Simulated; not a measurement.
Exchange energies: the exact (Fock) value of the Kohn-Sham orbitals and density-functional approximations, in hartree. Species: Au [Xe] 4f14 5d10 6s1; Rn3+ [Hg] 6p3; Th4+ [Rn]. Method: non-relativistic Kohn-Sham, PBE, spin-polarised, spherical densities, point nucleus; computed with a radial shooting solver on a logarithmic mesh with Libxc functionals. Every spin shell is full or empty, so the densities are truly spherical. Functionals are evaluated on that one density, not self-consistently.

functional        Au      Rn3+      Th4+
exact       -338.083  -386.539  -414.734
LDA          -325.30   -372.15   -399.54
PBE          -337.06   -385.09   -413.15
RPBE         -337.46   -385.52   -413.59
PW91         -338.37   -386.56   -414.72
EV93         -336.49   -384.36   -412.29
TPSS         -336.78   -384.69   -412.67
revTPSS      -335.16   -382.95   -410.85
SCAN         -338.37   -386.61   -414.73
MS2          -335.95   -383.83   -411.79
Tao-Mo       -335.39   -383.19   -411.11
TASK         -331.96   -379.63   -407.38
MVS          -338.42   -386.71   -414.82

Run times: 3 timed runs behind this needed 0.43 to 0.44 s of wall time each, on one thread of Arm Neoverse N1. The hosts were shared, so the times are rough.
